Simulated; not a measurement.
Results of a calculation; reference values are marked as such.
Th LXXIV, configuration [Ne] 3s2 3p5 (the NIST ground configuration). Code: a radial shooting solver on a logarithmic mesh with Libxc functionals. Model: Dirac Kohn-Sham, LB94 model potential, spin-unpolarised, spherical densities, finite nucleus; open shells fill j = l - 1/2 first; Fermi nuclear charge, rms radius 5.7848 fm.

Normalised radial functions P(r) = r R(r) (large component), r in bohr:

```
   r/bohr * 3p3/2 (the largest magnitude, 2.85, reaches the edge; | marks zero)
0.0005558                             *
0.0006898                             *
0.0008561                             *
 0.001063                             *
 0.001319                             *
 0.001624                             *
 0.002015                             *
 0.002501                             |*
 0.003104                             |*
 0.003852                             |*
 0.004781                             | *
 0.005934                             |  *
 0.007364                             |   *
  0.00914                             |    *
  0.01125                             |      *
  0.01397                             |        *
  0.01733                             |           *
  0.02151                             |             *
   0.0267                             |               *
  0.03314                             |                *
  0.04113                             |               *
  0.05104                             |          *
  0.06335                             |  *
  0.07799                      *      |
   0.0968           *                 |
   0.1201    *                        |
   0.1491  *                          |
   0.1851       *                     |
   0.2297               *             |
    0.285                       *     |
   0.3538                           * |
   0.4391                             *
```

3p3/2: eigenvalue -9377.7 eV, 1 radial node at r = 0.0677 bohr, <r> = 0.148 bohr, 90 % of the charge inside 0.220 bohr.

Cost: the run behind this needed 0.05 s of wall time on one thread (processor not recorded).
